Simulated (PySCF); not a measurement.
Isomers of CH12O2Si5, one GFN2-xTB conformer each. Single-point energies are computed at PBE0/pcSseg-1 (PySCF, gas phase, no added dispersion term), electronic only.

| SMILES | GFN2-xTB relative energy (kJ/mol) |
| --- | --- |
| [SiH3][Si]1([SiH3])O[SiH2]OC[SiH2]1 | 106.0 |
| CO[Si@H]1[SiH2][Si@@H](O[SiH3])[SiH2]1 | 183.7 |
| [SiH3]O[SiH2][Si@@H]1C[Si@H]([SiH3])O1 | 0.0 |
| O[SiH2][Si@]1([SiH3])[SiH2]CO[SiH2]1 | 307.7 |
| CO[Si@@H]1[SiH2][SiH2][SiH2][Si@@H]1O | 355.7 |
| CO[Si@@H]1[SiH2][SiH2][SiH2][Si@H]1O | 344.0 |

Conformers: `[SiH3:1][Si:2]1([SiH3:3])[O:4][SiH2:5][O:6][CH2:7][SiH2:8]1` with Si1–Si2–O4–Si5 130°, Si2–O4–Si5–O6 -4°, O4–Si5–O6–C7 -43°, Si5–O6–C7–Si8 67°; `[CH3:1][O:2][Si@H:3]1[SiH2:4][Si@@H:5]([O:6][SiH3:7])[SiH2:8]1` with C1–O2–Si3–Si4 -53°, Si4–Si5–O6–Si7 40°, O2–Si3–Si4–Si5 109°, Si3–Si4–Si5–O6 -104°, Si4–Si5–Si8–Si3 -6°, O2–Si3–Si8–Si5 -110°; `[SiH3:1][O:2][SiH2:3][Si@@H:4]1[CH2:5][Si@H:6]([SiH3:7])[O:8]1` with Si1–O2–Si3–Si4 -178°, O2–Si3–Si4–C5 -104°; `[OH:1][SiH2:2][Si@:3]1([SiH3:4])[SiH2:5][CH2:6][O:7][SiH2:8]1` with H–O1–Si2–Si3 180°, O1–Si2–Si3–Si4 15°, Si2–Si3–Si5–C6 -132°, Si3–Si5–C6–O7 30°, Si5–C6–O7–Si8 -44°, C6–O7–Si8–Si3 29°; `[CH3:1][O:2][Si@@H:3]1[SiH2:4][SiH2:5][SiH2:6][Si@@H:7]1[OH:8]` with C1–O2–Si3–Si4 -59°, Si6–Si7–O8–H -158°, O2–Si3–Si4–Si5 -109°, Si3–Si4–Si5–Si6 -8°, Si4–Si5–Si6–Si7 14°, Si5–Si6–Si7–O8 103°; `[CH3:1][O:2][Si@@H:3]1[SiH2:4][SiH2:5][SiH2:6][Si@H:7]1[OH:8]` with C1–O2–Si3–Si4 -63°, Si6–Si7–O8–H -66°, O2–Si3–Si4–Si5 -78°, Si3–Si4–Si5–Si6 -13°, Si4–Si5–Si6–Si7 -4°, Si5–Si6–Si7–O8 -83°.

Question: What does PBE0/pcSseg-1 give for the same structures?

Answer: 
| SMILES | PBE0/pcSseg-1 E (Eh) | PBE0/pcSseg-1 (kJ/mol) | GFN2-xTB (kJ/mol) | point group |
| --- | --- | --- | --- | --- |
| [SiH3]O[SiH2][Si@@H]1C[Si@H]([SiH3])O1 | -1642.45286 | 0.0 | 0.0 | C1 |
| [SiH3][Si]1([SiH3])O[SiH2]OC[SiH2]1 | -1642.43053 | 58.6 | 106.0 | C1 |
| CO[Si@H]1[SiH2][Si@@H](O[SiH3])[SiH2]1 | -1642.41072 | 110.6 | 183.7 | – |
| CO[Si@@H]1[SiH2][SiH2][SiH2][Si@@H]1O | -1642.40777 | 118.4 | 355.7 | C1 |
| CO[Si@@H]1[SiH2][SiH2][SiH2][Si@H]1O | -1642.40605 | 122.9 | 344.0 | C1 |
| O[SiH2][Si@]1([SiH3])[SiH2]CO[SiH2]1 | -1642.39737 | 145.7 | 307.7 | C1 |

Both levels put the same isomer lowest; measured from each level's own lowest isomer, the values differ by up to 237.3 kJ/mol (CO[Si@@H]1[SiH2][SiH2][SiH2][Si@@H]1O: 355.7 against 118.4). As drawn, the lowest has a four-membered ring, which the highest lacks; the highest has an O–H bond, which the lowest lacks. Neighbours about 10 kJ/mol apart or less (CO[Si@H]1[SiH2][Si@@H](O[SiH3])[SiH2]1 and CO[Si@@H]1[SiH2][SiH2][SiH2][Si@@H]1O; CO[Si@@H]1[SiH2][SiH2][SiH2][Si@@H]1O and CO[Si@@H]1[SiH2][SiH2][SiH2][Si@H]1O) can change places with a better method, another conformer or zero-point energy. CO[Si@@H]1[SiH2][SiH2][SiH2][Si@@H]1O and CO[Si@@H]1[SiH2][SiH2][SiH2][Si@H]1O are stereoisomers, 4.5 kJ/mol apart in the conformers taken.

Question: Which frontier levels, dipoles and rotational constants go with these structures?

Answer: 
| SMILES | HOMO (eV, PBE0/pcSseg-1) | LUMO (eV) | dipole (D) | A, B, C (MHz) |
| --- | --- | --- | --- | --- |
| [SiH3]O[SiH2][Si@@H]1C[Si@H]([SiH3])O1 | -7.63 | -1.36 | 1.55 | 2197, 330.7, 311.1 |
| [SiH3][Si]1([SiH3])O[SiH2]OC[SiH2]1 | -7.56 | -1.39 | 1.10 | 991.2, 614.3, 583.7 |
| CO[Si@H]1[SiH2][Si@@H](O[SiH3])[SiH2]1 | -6.92 | -2.06 | 0.70 | 1025, 634.6, 557.1 |
| CO[Si@@H]1[SiH2][SiH2][SiH2][Si@@H]1O | -7.32 | -1.70 | 2.31 | 1012, 718.8, 477.1 |
| CO[Si@@H]1[SiH2][SiH2][SiH2][Si@H]1O | -7.18 | -1.55 | 0.70 | 918.8, 740.4, 554.4 |
| O[SiH2][Si@]1([SiH3])[SiH2]CO[SiH2]1 | -7.28 | -1.13 | 1.95 | 1094, 562.5, 532.3 |

Run times: 6 timed runs behind this (PBE0/pcSseg-1 NMR shielding; inputs of 20 atoms) took 72 s to 2.3 min of wall time each (median 95 s), on one thread of various AMD EPYC, Arm Neoverse and Intel Xeon processors. The hosts were shared with other jobs.
